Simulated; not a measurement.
Relaxation of a periodic cell of 33 atoms, B₁₆HN₁₆ (surface hBN monolayer, adsorbate H), to a largest force component of 0.03 eV/Å in at most 60 steps.

Method: DFT r2SCAN, scalar-relativistic, plane waves, PAW. Settings: cutoff 500 eV, k mesh 1x1x1, gaussian smearing 0.05 eV, spin collinear.

```xyz
33
Lattice="10.0400 0.0000 0.0000 -5.0200 8.6949 0.0000 0.0000 0.0000 12.0000" Properties=species:S:1:pos:R:3
B 0.000 0.000 1.000
N 1.255 0.725 1.000
B -1.255 2.174 1.000
N 0.000 2.898 1.000
B -2.510 4.347 1.000
N -1.255 5.072 1.000
B -3.765 6.521 1.000
N -2.510 7.246 1.000
B 2.510 0.000 1.000
N 3.765 0.725 1.000
B 1.255 2.174 1.000
N 2.510 2.898 1.000
B 0.000 4.347 1.000
N 1.255 5.072 1.000
B -1.255 6.521 1.000
N 0.000 7.246 1.000
B 5.020 0.000 1.000
N 6.275 0.725 1.000
B 3.765 2.174 1.000
N 5.020 2.898 1.000
B 2.510 4.347 1.000
N 3.765 5.072 1.000
B 1.255 6.521 1.000
N 2.510 7.246 1.000
B 7.530 0.000 1.000
N 8.785 0.725 1.000
B 6.275 2.174 1.000
N 7.530 2.898 1.000
B 5.020 4.347 1.000
N 6.275 5.072 1.000
B 3.765 6.521 1.000
N 5.020 7.246 1.000
H 5.012 3.512 1.830
```

Task: Where does it end, and by what steps?

Result: It converged. Limits of this set-up: coarse k mesh, slab without dipole correction, a typed lattice constant that wasn't relaxed here. After 8 steps the energy has fallen by 2.592 eV; H33 moved furthest, 1.13 Å. Parted: N20–H33 (1.03 → 2.18 Å).

```csv
step,energy less start (eV),largest force component (eV/Å),accepted
0,0.0000,7.119,yes
1,-1.0205,4.210,yes
2,-1.5689,1.917,yes
3,-2.0419,1.426,yes
4,-2.3400,1.488,yes
5,-2.5027,0.610,yes
6,-2.5669,0.293,yes
7,-2.5914,0.051,yes
8,-2.5923,0.025,yes
```

```xyz
33
Lattice="10.0400 0.0000 0.0000 -5.0200 8.6949 0.0000 0.0000 0.0000 12.0000" Properties=species:S:1:pos:R:3
B 0.000 -0.025 0.974
N 1.255 0.699 0.967
B -1.255 2.149 0.973
N 0.000 2.873 0.967
B -2.506 4.325 0.982
N -1.252 5.048 0.946
B -3.761 6.499 0.983
N -2.508 7.223 0.947
B 2.510 -0.025 0.950
N 3.764 0.696 0.946
B 1.255 2.149 0.973
N 2.511 2.873 0.990
B 0.000 4.323 0.950
N 1.252 5.048 0.946
B -1.254 6.496 0.942
N 0.000 7.221 0.937
B 5.020 -0.026 0.941
N 6.276 0.696 0.946
B 3.765 2.143 0.981
N 5.020 2.855 1.008
B 2.505 4.325 0.982
N 3.749 5.056 1.009
B 1.254 6.496 0.942
N 2.508 7.223 0.947
B 7.529 -0.025 0.950
N 8.785 0.699 0.967
B 6.275 2.143 0.981
N 7.529 2.873 0.990
B 5.020 4.322 1.210
N 6.290 5.056 1.009
B 3.760 6.499 0.983
N 5.020 7.220 0.991
H 5.020 4.320 2.621
```

Whether the end is a true minimum wasn't checked by a vibrational analysis.

The run took 4.9 min on 4 threads of Intel(R) Xeon(R) Platinum 8488C (Sapphire Rapids) (shared host), peak memory 3.1 GiB.
